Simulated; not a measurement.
The first iterations of a band of C₂H₄BN (8 atoms, charge 0, multiplicity 1).

The calculation used an electronic-structure code, RKS LDA/def2-SVP.

```
movable images  : 9
climbing image  : yes
spring          : 5.0 eV/Å²
optimiser       : quadratic models (default)
start path      : through a guess of the saddle point
force threshold : 0.05 eV/Å
iteration limit : 60
end points      : relaxed
```

First end point:

```xyz
8
Properties=species:S:1:pos:R:3
B -0.712 1.240 -0.487
N 0.186 0.164 -0.587
C 0.427 -0.777 0.341
C 0.657 -1.639 1.172
H -0.790 1.993 -1.439
H -1.358 1.364 0.535
H 0.734 0.055 -1.452
H 0.855 -2.400 1.916
```

Last end point:

```xyz
8
Properties=species:S:1:pos:R:3
B -0.712 1.240 -0.486
N 0.186 0.163 -0.588
C 0.427 -0.777 0.340
C 0.657 -1.638 1.172
H -1.355 1.364 0.537
H -0.792 1.991 -1.439
H 0.733 0.055 -1.453
H 0.855 -2.399 1.917
```

| iteration | highest image above the first end (eV) | largest band force component (eV/Å) |
| --- | --- | --- |
| 1 | 8.851 | 30.963 |
| 2 | 2.804 | 8.560 |
| 3 | 1.483 | 4.409 |
| 4 | 1.443 | 1.848 |
| 5 | 1.444 | 0.667 |

Problem. Does the band converge within its limit, and where does its top end?

Solution. The forces met the threshold. It ended after 15 iterations with the highest image 1.326 eV above the first end. A vibrational analysis at the climbing image gives one clearly imaginary mode, 625i cm⁻¹: a first-order saddle point.

Run time: 2.4 min on 1 thread of Arm Neoverse V1, on a shared host, peak memory 0.24 GiB.
